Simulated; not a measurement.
Th XIII, configuration [Xe] 4f14 5d10. All-electron calculation, scalar-relativistic Kohn-Sham, r2SCAN, spin-polarised, spherical densities, finite nucleus; meta-GGA in the generalised Kohn-Sham scheme; Fermi nuclear charge, rms radius 5.7848 fm. Program: a radial shooting solver on a logarithmic mesh with Libxc functionals.

Unscreened Slater integrals over Kohn-Sham orbitals (eV). They are taken over the spin-up orbitals. Empty in this configuration: 6s.

integral,value
"F0(5d,5d)",27.304
"F2(5d,5d)",14.612
"F4(5d,5d)",10.003
"F0(5d,5p)",29.101
"F2(5d,5p)",15.353
"G1(5d,5p)",19.155
"G3(5d,5p)",12.130
"F0(5d,5s)",30.285
"G2(5d,5s)",13.540
"F0(5d,6s)",20.679
"G2(5d,6s)",3.7627
"F0(5p,5p)",31.440
"F2(5p,5p)",17.048
"F0(5p,5s)",33.060
"G1(5p,5s)",22.076
"F0(5p,6s)",21.310
"G1(5p,6s)",2.1414
"F0(5s,5s)",35.083
"F0(5s,6s)",21.739
"G0(5s,6s)",1.3426
"F0(6s,6s)",17.936

Timing: the run behind this needed 0.18 s (wall time) on one thread (processor not recorded).
